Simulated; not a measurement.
The neptunium ion Np49+, configuration [Ar] 3d10 4s2 4p5 4d9 (not the ground configuration). Method: scalar-relativistic Kohn-Sham, LDA (Slater exchange, Perdew-Wang correlation), spin-polarised, spherical densities, finite nucleus; open shells are filled with parallel spins first (spin-orbit coupling, left out, can overturn this in heavy ions); Fermi nuclear charge, rms radius 5.7436 fm; computed with a radial shooting solver on a logarithmic mesh with Libxc functionals.

Normalised radial functions P(r) = r R(r), r in bohr:

r,4d down,4f up
0.001247,0.0001,0.0000
0.001773,0.0003,0.0000
0.002541,0.0008,0.0000
0.003642,0.0022,0.0000
0.005221,0.0056,0.0000
0.007483,0.0141,0.0002
0.01064,0.0345,0.0007
0.01525,0.0831,0.0024
0.02186,0.1900,0.0085
0.03133,0.4004,0.0283
0.04491,0.7471,0.0873
0.06386,1.1474,0.2381
0.09153,1.3024,0.5780
0.1312,0.6834,1.1617
0.188,-0.7848,1.8114
0.2695,-1.9824,2.0021
0.3863,-1.6715,1.3784
0.5493,-0.6049,0.5031
0.7873,-0.0722,0.0696

4d down: eigenvalue -2810.6 eV, 1 radial node at r = 0.158 bohr, <r> = 0.310 bohr, 90 % of the charge inside 0.452 bohr. 4f up (empty): eigenvalue -2494.5 eV, 0 radial nodes, <r> = 0.285 bohr, 90 % of the charge inside 0.423 bohr.

Time and hardware: the run behind this needed 0.2 s of wall time on one thread (processor not recorded).
